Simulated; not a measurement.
All-electron atom: the lawrencium ion Lr3+ in [Xe] 4f14 5d10 5f14 6s1.75 6p6 7s0.25 (fractional occupations, a model configuration).

All-electron calculation, Dirac Kohn-Sham, PBE, spin-unpolarised, spherical densities, finite nucleus; Fermi nuclear charge, rms radius 5.95 fm (estimated from 0.836 A^(1/3) + 0.57 fm). Program: a radial shooting solver on a logarithmic mesh with Libxc functionals.

Energy parts (Ry):
total: -75448.6442
kinetic: 99293.9954
electron-nucleus: -201013.8691
Hartree: 27458.5455
exchange-correlation: -1187.3159

Orbitals (lengths in bohr, moments of r in powers of bohr):
| orbital | occ. | eigenvalue (Ry) | <r^2> | <1/r> |
|---|---|---|---|---|
| 1s1/2 | 2 | -11265.79 | 0.0001871 | 152.6 |
| 2s1/2 | 2 | -2202.435 | 0.002700 | 39.72 |
| 2p1/2 | 2 | -2136.472 | 0.001800 | 39.87 |
| 2p3/2 | 4 | -1634.467 | 0.002952 | 26.01 |
| 3s1/2 | 2 | -576.5972 | 0.01760 | 14.21 |
| 3p1/2 | 2 | -545.4015 | 0.01557 | 14.16 |
| 3p3/2 | 4 | -426.3768 | 0.02156 | 10.47 |
| 3d3/2 | 4 | -377.3921 | 0.01594 | 10.38 |
| 3d5/2 | 6 | -355.0832 | 0.01750 | 9.735 |
| 4s1/2 | 2 | -157.5459 | 0.07984 | 6.091 |
| 4p1/2 | 2 | -142.7963 | 0.07835 | 5.992 |
| 4p3/2 | 4 | -110.0607 | 0.1035 | 4.732 |
| 4d3/2 | 4 | -86.86842 | 0.1000 | 4.562 |
| 4d5/2 | 6 | -81.16426 | 0.1075 | 4.334 |
| 4f5/2 | 6 | -50.60545 | 0.09570 | 4.103 |
| 4f7/2 | 8 | -48.99330 | 0.09912 | 4.018 |
| 5s1/2 | 2 | -38.35167 | 0.3217 | 2.780 |
| 5p1/2 | 2 | -32.12237 | 0.3402 | 2.670 |
| 5p3/2 | 4 | -23.43236 | 0.4501 | 2.182 |
| 5d3/2 | 4 | -14.33259 | 0.5359 | 1.964 |
| 5d5/2 | 6 | -13.06079 | 0.5802 | 1.870 |
| 6s1/2 | 1.75 | -7.15846 | 1.535 | 1.158 |
| 6p1/2 | 2 | -5.24452 | 1.873 | 1.037 |
| 6p3/2 | 4 | -3.85219 | 2.702 | 0.8312 |
| 5f5/2 | 6 | -2.96091 | 1.121 | 1.376 |
| 5f7/2 | 8 | -2.76351 | 1.199 | 1.333 |
| 7s1/2 | 0.25 | -1.91526 | 8.810 | 0.4505 |
| 6d3/2 | 0 | -1.85332 | 5.405 | 0.5797 |
| 6d5/2 | 0 | -1.75888 | 5.954 | 0.5488 |
| 7p1/2 | 0 | -1.49395 | 11.74 | 0.3884 |
| 7p3/2 | 0 | -1.28284 | 15.34 | 0.3384 |

The highest occupied level is 7s1/2 at -26.059 eV. The electron density at the nucleus is 1.574e+07 e/bohr^3. Summed over all electrons, <r^2> = 47.99 bohr^2, which gives a Langevin (diamagnetic) susceptibility term of -38 x 10^-6 cm^3/mol.

Time and hardware: the run behind this took 0.29 s (wall time) on one thread (processor not recorded).
